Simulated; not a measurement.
At75+, 10 electrons, occupied as [Ne].

Calculated with a radial shooting solver on a logarithmic mesh with Libxc functionals: Dirac Kohn-Sham, PBE, spin-unpolarised, spherical densities, point nucleus.

Energy parts (eV):
part                      energy
total                 -411943.79
kinetic                509777.72
electron-nucleus      -943681.79
Hartree                 26480.80
exchange-correlation    -4520.51

Orbitals (lengths in bohr, moments of r in powers of bohr):
orbital,occ.,eigenvalue (eV),<r^2>
1s1/2,2,-103185.6,0.0003241
2s1/2,2,-24311.87,0.004697
2p1/2,2,-23758.94,0.003272
2p3/2,4,-21065.96,0.004368
3s1/2,0,-10093.57,0.02614
3p1/2,0,-9906.867,0.02309
3p3/2,0,-9154.499,0.02735
3d3/2,0,-8946.538,0.01962
3d5/2,0,-8771.829,0.02073

The highest occupied level is 2p3/2 at -21066 eV. The density falls to 0.001 e/bohr^3 at r = 0.28 bohr. For comparison, the ionisation energy in NIST's Atomic Spectra Database is 21210 eV (theoretical). In exact Kohn-Sham theory the highest level is minus the ionisation energy, but local and semilocal functionals leave it too shallow, through self-interaction and a potential that decays too fast; potentials with the right tail come closer.

The run behind this took 0.05 s (wall time) on one thread (processor not recorded).
